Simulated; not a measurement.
Exchange energies: the exact (Fock) value of the Kohn-Sham orbitals and density-functional approximations, as 100 (|E| - |E exact|)/|E exact|, negative where the magnitude is too small. Species: Mc [Rn] 5f14 6d10 7s2 7p3; Rn [Rn]; N3+ [He] 2s2; Al3+ [Ne]. Method: non-relativistic Kohn-Sham, exchange-only B88, spin-polarised, spherical densities, point nucleus; computed with a radial shooting solver on a logarithmic mesh with Libxc functionals. Every spin shell is full or empty, so the densities are truly spherical. Functionals are evaluated on that one density, not self-consistently.

functional,Mc,Rn,N3+,Al3+
exact (hartree),-620.405,-387.315,-5.12586,-17.4008
LDA,-3.26,-3.72,-12.75,-8.62
B88,+0.01,+0.02,-0.14,-0.01
PBE,-0.36,-0.38,-0.94,-0.63
PBEsol,-1.58,-1.78,-5.24,-3.74
OPTX,+2.27,+1.93,-0.01,+0.01
G96,+0.44,+0.43,-0.12,+0.11
TPSS,-0.54,-0.48,+0.52,+0.30
r2SCAN,-0.29,-0.22,-0.42,+0.14

Timing: 4 timed runs behind this took 0.15 to 0.59 s of wall time each, on one thread (processor not recorded).
